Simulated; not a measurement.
Ionisation ladder of titanium, from Ti to Ti10+. Each ion is in the ground configuration listed by NIST, and IE = E(next ion) - E(this ion). Calculated with a radial shooting solver on a logarithmic mesh with Libxc functionals: scalar-relativistic Kohn-Sham, r2SCAN, spin-polarised, spherical densities, finite nucleus; open shells are filled with parallel spins first; meta-GGA in the generalised Kohn-Sham scheme; Fermi nuclear charge, rms radius 3.5921 fm.

\begin{tabular}{lrrrrrrr}
species & configuration & E (hartree) & IE, Delta-SCF (eV) & <r> HOMO (bohr) & IE, NIST (eV) & kind & error (eV) \\ \hline
Ti & [Ar] 3d2 4s2 & -853.77453 & 6.426 & 3.71 & 6.828 & exp. & -0.402 \\
Ti+ & [Ar] 3d2 4s1 & -853.53838 & 13.917 & 3.13 & 13.576 & exp. & +0.341 \\
Ti2+ & [Ar] 3d2 & -853.02695 & 27.283 & 1.41 & 27.492 & exp. & -0.209 \\
Ti3+ & [Ar] 3d1 & -852.02433 & 42.944 & 1.25 & 43.267 & exp. & -0.323 \\
Ti4+ & [Ar] & -850.44616 & 100.05 & 1.03 & 99.30 & exp. & +0.7 \\
Ti5+ & [Ne] 3s2 3p5 & -846.76958 & 119.82 & 0.998 & 119.53 & semi-emp. & +0.3 \\
Ti6+ & [Ne] 3s2 3p4 & -842.36610 & 139.82 & 0.972 & 140.7 & semi-emp. & -0.9 \\
Ti7+ & [Ne] 3s2 3p3 & -837.22776 & 170.11 & 0.936 & 170.5 & semi-emp. & -0.4 \\
Ti8+ & [Ne] 3s2 3p2 & -830.97631 & 192.86 & 0.914 & 192.1 & semi-emp. & +0.8 \\
Ti9+ & [Ne] 3s2 3p1 & -823.88879 & 215.69 & 0.893 & 215.9 & exp. & -0.2 \\
Ti10+ & [Ne] 3s2 & -815.96217 & 263.65 & 0.868 & 265.1 & semi-emp. & -1.4 \\
\end{tabular}

Reference values: NIST Atomic Spectra Database (exp. = measured, semi-emp. = semi-empirical, theory = theoretical value adopted there). The ionisation energy per charge of the ion left behind rises most, in proportion, at Ti4+ ([Ar]), from 10.736 to 20.009 eV. Against the entries that are not theoretical the mean signed error is -0.5 % and the largest -5.9 %. Open shells are spherical and high-spin; term and fine-structure splittings are not resolved.

Timing: 12 timed runs behind this took 0.08 to 3 s of wall time each (median 0.1 s), on one thread (processor not recorded).
